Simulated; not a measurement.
Species: Co. Configuration: [Ar] 3d7 4s2.

All-electron calculation, scalar-relativistic Kohn-Sham, BP86, spin-polarised, spherical densities, finite nucleus; open shells are filled with parallel spins first; Fermi nuclear charge, rms radius 3.7875 fm. Program: a radial shooting solver on a logarithmic mesh with Libxc functionals.

Energy parts (Ry):
total: -2787.36175
kinetic: 2823.31297
electron-nucleus: -6676.34364
Hartree: 1185.41642
exchange-correlation: -119.74750

Orbitals (lengths in bohr, moments of r in powers of bohr; r(90%) holds 90 % of the orbital's charge):
orbital	occ.	eigenvalue (Ry)	<r>	r(90%)
1s down	1	-558.2503	0.05618	0.100
1s up	1	-558.2503	0.05618	0.100
2s up	1	-66.13729	0.2556	0.396
2s down	1	-66.02645	0.2553	0.396
2p up	3	-56.63523	0.2251	0.369
2p down	3	-56.55129	0.2248	0.368
3s up	1	-7.63025	0.7728	1.16
3s down	1	-7.39398	0.7749	1.16
3p up	3	-4.92679	0.8146	1.26
3p down	3	-4.69573	0.8185	1.26
3d up	5	-0.69931	1.049	1.84
3d down	2	-0.49455	1.114	2.00
4s up	1	-0.43288	2.826	4.33
4s down	1	-0.39356	2.949	4.53
4p up	0	-0.10718	4.192	6.72
4p down	0	-0.09505	4.426	7.11

The highest occupied level is 4s down at -5.355 eV. Spin moment in Bohr magnetons: 3. The spin density at the nucleus is 0.095 e/bohr^3 (1s -0.021, 2s -1.676, 3s 0.893, 4s 0.899). For comparison, the ionisation energy in NIST's Atomic Spectra Database is 7.881 eV (measured). In exact Kohn-Sham theory the highest level is minus the ionisation energy, but local and semilocal functionals leave it too shallow, through self-interaction and a potential that decays too fast; potentials with the right tail come closer. Summed over all electrons, <r^2> = 36.92 bohr^2, which gives a Langevin (diamagnetic) susceptibility term of -29.2 x 10^-6 cm^3/mol. The density falls to 0.001 e/bohr^3 at r = 4.39 bohr.

The calculation behind this took 0.12 s of wall time on one thread (processor not recorded).
